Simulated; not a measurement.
Isomers of C$_{3}$H$_{10}$AlN, relaxed with PBE0-D4/def2-TZVP; electronic energies, one conformer each and not always the lowest. Functionals use def2-TZVPP; CBS adds triple-zeta CCSD(T) − MP2 to the MP2 limit of def2-TZVPP and def2-QZVPP.

(1) Order them by energy at frozen-core CCSD(T)/CBS, lowest first. (Best estimate.)
A. `CN(C)[CH2][AlH2]`
B. `CC[N](C)[AlH2]`
C. `CC(C)[NH][AlH2]`

(2) How do PBE-D4, MP2/CBS(def2), HF/CBS(def2), B2PLYP place them (kcal/mol, against `CC(C)[NH][AlH2]`)? (Best estimate.)

Results:

(1) C (0.0 kcal/mol), B (11.1 kcal/mol), A (43.5 kcal/mol).

(2) Computed: 
```
            isomer  PBE-D4  MP2/CBS(def2)  HF/CBS(def2)  B2PLYP
`CN(C)[CH2][AlH2]`    40.5           44.5          44.0    43.3
  `CC[N](C)[AlH2]`     9.5           11.5          11.6    10.7
```

Wall-clock times of runs on species here: CCSD(T)/def2-TZVPP single point (3 runs), 6.8 to 17 min each. They ran on 4 threads of Arm Neoverse V1 or Intel Xeon Platinum 8488C (where recorded). Some shared hosts; development build.
